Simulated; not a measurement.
The gradient vanishes at this geometry of GeH6 (point group C2v).

```xyz
7

Ge     0.0000     0.0000     0.5572
H      0.0000     0.0000     2.1347
H      0.0000     0.0000    -1.4164
H      1.4795     0.0000     0.1815
H      0.0000     0.9663    -1.0618
H     -1.4795     0.0000     0.1815
H      0.0000    -0.9663    -1.0618
```
Charge 0, spin multiplicity 1.

### Question
Is this stationary point a minimum or a saddle point for PBE0-D3(BJ)/def2-TZVP, restricted? Give the evidence from the Hessian.

### Answer
First-order saddle, 1684i cm⁻¹. Modes (cm⁻¹): 1684i, 522, 580, 780, 894, 942 (the lowest ones). The lowest imaginary mode moves mainly H3, H5, H7, H4, H6. Stepping along it and relaxing lowers the energy by 75.6 kcal/mol: it ends as a complex of GeH4 + H2 (closest contact H3···H7 3.2 Å), SMILES [GeH4].[H][H], and the point group is then Cs (minimum of the loosely bound pieces). The finite-difference Hessian keeps the D3 coordination weights fixed. At the end point: Distances between the pieces and their soft modes are only loosely converged.
